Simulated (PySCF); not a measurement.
The aim was a calculation of C$_{2}$HCl$_{2}$ (SMILES Cl[C]=CCl), doublet, at a GFN2-xTB geometry with B3LYP/cc-pVDZ, IEF-PCM(water) in PySCF.

PySCF was given this input:
```python
from pyscf import gto, scf, dft, solvent

mol = gto.Mole()
mol.atom = '''
    Cl    1.83959043   -0.15444196    0.10249302
    C     0.41788841   -0.96156335    0.11193166
    C    -0.85236111   -0.76555476    0.03260874
    Cl   -1.59231580    0.85451796   -0.15768828
    H    -1.59683253   -1.53858327    0.07107699
'''
mol.basis = 'cc-pvdz'
mol.spin = 1
mol.verbose = 4
mol.build()

mf = dft.UKS(mol)
mf.xc = 'b3lyp'
mf = mf.PCM()
mf.with_solvent.method = 'IEF-PCM'
mf.with_solvent.eps = 'water'
mf.kernel()
```

What the program printed (banner, timings and long lists left out):

```
level_shift factor = 0
DIIS = <class 'pyscf.scf.diis.CDIIS'>
diis_start_cycle = 1
diis_space = 8
diis_damp = 0
SCF conv_tol = 1e-09
SCF conv_tol_grad = None
SCF max_cycles = 50
direct_scf = True
direct_scf_tol = 1e-13
number electrons alpha = 24  beta = 23
XC library pyscf.dft.libxc version 7.1.2
    S. Lehtola, C. Steigemann, M. J. T. Oliveira, and M. A. L. Marques,  SoftwareX 7, 1–5 (2018)
XC functionals = b3lyp
    P. J. Stephens, F. J. Devlin, C. F. Chabalowski, and M. J. Frisch,  J. Phys. Chem. 98, 11623 (1994)
radial grids:
    Treutler-Ahlrichs [JCP 102, 346 (1995); DOI:10.1063/1.469408] (M4) radial grids

becke partition: Becke, JCP 88, 2547 (1988); DOI:10.1063/1.454033
pruning grids: <function nwchem_prune>
grids dens level: 3
symmetrized grids: False
atomic radii adjust function: <function treutler_atomic_radii_adjust>
small_rho_cutoff = 0
******** <class 'pyscf.solvent.pcm.PCM'> (In testing) ********

WARN: PCM is an experimental feature. It is still in testing.
Features and APIs may be changed in the future.

lebedev_order = 29 (302 grids per sphere)
eps = water
frozen = False
Set gradient conv threshold to 3.16228e-05
tot grids = 75808
Traceback (most recent call last):
  File "input.py", line 21, in <module>
  File "<string>", line 2, in kernel
  File "site-packages/pyscf/scf/hf.py", line 2099, in scf
  File "site-packages/pyscf/scf/hf.py", line 132, in kernel
  File "site-packages/pyscf/solvent/_attach_solvent.py", line 88, in get_veff
  File "site-packages/pyscf/solvent/ddcosmo.py", line 764, in kernel
  File "site-packages/pyscf/solvent/pcm.py", line 470, in _get_vind
  File "site-packages/pyscf/solvent/pcm.py", line 433, in build
TypeError: unsupported operand type(s) for -: 'str' and 'float'
```

Question: Find the mistake and give the fix.

Answer: Eps was given the solvent's name. The program stops before any SCF cycle: `TypeError: unsupported operand type(s) for -: 'str' and 'float'`. Mend: 78.3553.
```diff
 mf.with_solvent.method = 'IEF-PCM'
-mf.with_solvent.eps = 'water'
+mf.with_solvent.eps = 78.3553
 mf.kernel()
```
The mended run converges to -997.14670 Eh.
